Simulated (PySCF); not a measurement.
Computed vibrations of Dy(CH3)3

Dy(CH3)3 (singlet in the valence; each metal's 4f electrons, 9 of them, lie in its core potential, out of spins and levels). PySCF 2.14.0, RKS PBE, Dy lcecp-1-SVP with ECP55, C def2-SVP, H def2-SVP; non-relativistic Hamiltonian with scalar-relativistic core potentials where named; density fitting; no spin-orbit coupling. Central differences of gradients.

```xyz
13

Dy    0.0000    0.0000   -0.2140
C     2.1614   -0.0166    0.7403
H     2.9583    0.4217    0.0923
H     2.1620    0.5804    1.6826
H     2.4940   -1.0458    1.0119
C    -1.0663    1.8801    0.7403
H    -1.8443    2.3511    0.0923
H    -1.5837    1.5822    1.6826
H    -0.3413    2.6827    1.0119
C    -1.0951   -1.8635    0.7403
H    -1.1140   -2.7728    0.0923
H    -0.5783   -2.1626    1.6826
H    -2.1527   -1.6369    1.0119
```

Run from Python with OMP_NUM_THREADS=2. Where DIIS fails, smearing, a level shift and second-order steps follow.
It took 2.9 min on 2 threads of Arm Neoverse V1, on a shared host.

Problem. What are the harmonic wavenumbers and infrared intensities?

Solution. Modes are labelled in C3; negative numbers are unstable modes, those under 60 cm⁻¹ near the noise; a finer grid moves soft modes by up to 10 cm⁻¹.
```tsv
cm⁻¹	km/mol	symmetry
62	0.1	e
62	0.1	e
64	1.3	a
100	2.0	a
113	0.1	e
113	0.1	e
334	0.8	a
342	7.9	e
342	7.9	e
399	64.6	e
399	64.6	e
403	10.0	a
444	40.5	a
465	47.9	e
465	47.9	e
1080	0.6	e
1080	0.6	e
1083	0.0	a
1351	4.5	a
1353	1.8	e
1353	1.8	e
1362	0.8	a
1362	1.2	e
1362	1.2	e
2911	13.4	e
2911	13.4	e
2914	0.5	a
3002	8.6	e
3002	8.6	e
3004	41.0	a
3014	3.2	a
3016	17.2	e
3016	17.2	e
```

Problem. Is this a minimum?

Solution. Yes. Ideal gas at 298.15 K and 1 bar: S = 429.1 J/(mol K), Cp = 144.5 J/(mol K), H − H(0 K) = 29.7 kJ/mol (rigid rotor, harmonic modes, spin degeneracy alone, that of the 4f electrons in the core included).

An lcecp potential fixes the number of 4f electrons, so in runs with it no electron can move into or out of that shell.
